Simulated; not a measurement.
Cost and result up the ladder for Cr(OAc)3 (C₆H₉CrO₆) (22 atoms). Charge 0, multiplicity 4. Geometry: PBE-D4/def2-SVP.

```xyz
22

Cr   -0.0129    0.0010   -0.0214
O     0.3689    1.5155   -1.2981
C     0.5347    2.2877   -0.2857
C     0.9210    3.7249   -0.4547
O     0.3813    1.7652    0.8770
H     0.4767    4.1328   -1.3812
H     2.0249    3.7879   -0.5501
H     0.6133    4.3135    0.4283
O     0.0849   -1.6022   -1.2417
C     1.3462   -1.6652   -1.0089
C     2.1965   -2.7464   -1.6017
O     1.8389   -0.7767   -0.2239
H     1.8183   -3.0229   -2.6031
H     2.1321   -3.6451   -0.9538
H     3.2525   -2.4249   -1.6486
O    -2.0025    0.1874    0.2541
C    -1.9105   -0.6205    1.2480
C    -3.1064   -0.9796    2.0753
O    -0.7436   -1.0839    1.5162
H    -4.0115   -1.0145    1.4411
H    -3.2591   -0.1913    2.8412
H    -2.9437   -1.9426    2.5917
```

The program on 2 threads of AMD EPYC 7R13 on a shared host and a share (18 GiB) of an NVIDIA H100 80GB HBM3. Times are rough, and most runs start from the orbitals of an earlier one. PBE0-D4/def2-TZVP serves as the yardstick here, not as an exact answer. Differences are given only for rows in sets of like size (and for xTB, whose basis is part of the method), since another set adds its own error. Binding counts from free atoms at the same level (Cr septet, O triplet, C triplet, H doublet; other spins of the atoms weren't run), without zero-point energy or a counterpoise term.

B3LYP takes the VWN-RPA correlation. Correlated methods freeze 17 core orbitals; core or outer-core shells of Cr are correlated, in sets that lack core-valence functions. Single mean-field runs in def2-TZVP are fitted with def2-universal-jkfit.

Correlated methods converge slowly with the basis.

```csv
level,functions,binding energy per atom (eV),difference from PBE0-D4/def2-TZVP (eV)
PBE0-D4/def2-SVP,244,4.71,–
B3LYP-D4/def2-TZVP (with forces),471,4.64,-0.02
PBE-D4/def2-TZVP (with forces),471,4.84,0.18
PBE-D4/def2-SVP,244,4.91,–
r2SCAN-D4/def2-TZVP,471,4.69,0.03
HF/STO-3G,87,3.77,–
PBE0-D4/def2-TZVP,471,4.66,0.00
MP2/def2-TZVP,471,4.60,-0.06
HF/def2-TZVP,471,3.20,-1.46
```

Q: Estimate how long each takes.

A: HF/STO-3G 1.8 s; HF/def2-TZVP 3.5 s; PBE-D4/def2-SVP 3.7 s; PBE0-D4/def2-SVP 4.1 s; PBE0-D4/def2-TZVP 4.5 s; PBE-D4/def2-TZVP (with forces) 4.5 s; MP2/def2-TZVP 5.5 s; r2SCAN-D4/def2-TZVP 6 s; B3LYP-D4/def2-TZVP (with forces) 8.6 s. On shared hardware such times vary by a factor of up to 3.
